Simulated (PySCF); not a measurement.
Does the structure fit the spectrum?

A compound C₄H₈O₂Si₂ gives the data below (simulated from a calculation) and was assigned the structure `C#C[Si](O)(O)[SiH2]C=C`.

¹³C{¹H} NMR (computed): δ 163.8 (C), 155.4 (CH), 99.9 (CH), 84.1 (CH).

¹H NMR (300 MHz, computed): δ 7.16 (m, 1H), 6.07 (m, 2H), 4.88 (m, 1H), 4.87 (s, 3H), 4.64 (d, 1H).

- NMR shieldings at PBE0/pcSseg-1/GIAO
- geometry: GFN2-xTB
- run in PySCF 2.14
- relativity neglected, fast rotation and ring inversion assumed for equivalent nuclei, one computed conformer, no solvent

Scale: TMS for ¹H (σref 31.72) and ¹³C (σref 186.93) (reference shieldings calculated alike).

Q: Compare with the shifts computed for the proposed structure, pairing carbons in order of shift.

A: Atoms are numbered as in `[CH:1]#[C:2][Si:3]([OH:4])([OH:5])[SiH2:6][CH:7]=[CH2:8]`. Hydrogens are named by the atom that carries them.

| atom | computed for proposal | given list | difference |
| --- | --- | --- | --- |
| C8 | 147.5 | 163.8 | -16.3 |
| C7 | 135.3 | 155.4 | -20.1 |
| C1 | 98.2 | 99.9 | -1.7 |
| C2 | 93.7 | 84.1 | +9.6 |

The rms difference is 13.8 ppm and the largest -20.1 ppm at C7 (alkene CH). The carbon types in order of shift don't match either: CH2, CH, CH, C for the proposal against C, CH, CH, CH in the data. The proposal doesn't fit.

Q: Which isomer fits?

A: `[SiH3]OC1=CC=C[SiH2]O1`.

- Carbon types of the structure: 1 × C, 3 × CH, leaving 5 H on heteroatoms.
- δC 163.8: alkene carbon bearing oxygen; an sp2 carbon further deshielded by the attached heteroatom.
- δC 155.4, 99.9: alkene CH.
- δC 84.1: β carbon of an enol-ether or enamine type C=C; the O or N lone pair pushes π density onto this β carbon and shields it.
- δH 4.64: hydrogen on a β carbon of an enol-ether or enamine type C=C; lone-pair donation from O or N shields it, upfield of ordinary alkene protons.

Other isomers checked: C=CC#C[Si@H](O)O[SiH3] (rms 21.6 ppm).

The data come from this structure; uniqueness wasn't tested.

Shifts are as computed. Against solution values, carbons near 30 ppm lie about +3 ppm off and those near 130 ppm about +5 ppm. Of 1211 compounds with measured shifts, 218 miss one by over three times the rms of a fit or turn the order of signals round; such compounds aren't used in these exercises. No couplings were computed; multiplicities are counted from neighbouring protons, with m where these are inequivalent, close in shift, in a saturated or five-membered ring or joined by F or P, and br s for small geminal =CH2 splittings.

Cost: 3 timed runs behind this (PBE0/pcSseg-1 NMR shielding; inputs of 16 atoms) took 88 s to 1.8 min of wall time each, on one thread of Intel Xeon at 2.5 GHz. The hosts were shared with other jobs, which can slow a run.
